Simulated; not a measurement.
Task: Md76+, 25 electrons, occupied as [Ar] 3d7. Calculated with a radial shooting solver on a logarithmic mesh with Libxc functionals: Dirac Kohn-Sham, LB94 model potential, spin-unpolarised, spherical densities, finite nucleus; open shells fill j = l - 1/2 first; Fermi nuclear charge, rms radius 5.89 fm (estimated from 0.836 A^(1/3) + 0.57 fm).

Spin-orbit splittings of the eigenvalues, e(l+1/2) - e(l-1/2), with zeta = 2 splitting/(2l+1) and mean radii in bohr:

| shell | occ. | splitting (eV) | zeta (eV) | <r> j=l-1/2 | <r> j=l+1/2 |
|---|---|---|---|---|---|
| 2p | 6 | ? | ? | 0.03852 | 0.04993 |
| 3p | 6 | 1579 | 1052 | 0.1150 | 0.1336 |
| 3d | 7 | 312.4 | 125.0 | 0.1138 | 0.1191 |

Estimate the 2p splitting.

Result: 6253 eV (zeta = 4169 eV).

The calculation behind this took 0.07 s (wall time) on one thread (processor not recorded).
